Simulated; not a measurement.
Task: The curium ion Cm9+ is in [Hg] 5f(5/2: 2, 7/2: 0) 6p(1/2: 2, 3/2: 3). Calculated with a radial shooting solver on a logarithmic mesh with Libxc functionals: Dirac Kohn-Sham, PBE, spin-unpolarised, spherical densities, finite nucleus; Fermi nuclear charge, rms radius of each element as measured or else 0.836 A^(1/3) + 0.57 fm. Sub-shells are occupied by j as written (lower j first in brackets). One electron is removed from 6s1/2, 5f5/2, 6p1/2, 6p3/2 in turn, with full relaxation. Which removal costs least, and what does each cost?

Result: 6p3/2 143.50 eV; 5f5/2 147.12 eV; 6p1/2 162.08 eV; 6s1/2 186.74 eV. The 6p3/2 electron leaves first.

Timing: 5 timed runs behind this needed 0.19 to 0.2 s of wall time each (median 0.19 s), on one thread (processor not recorded).
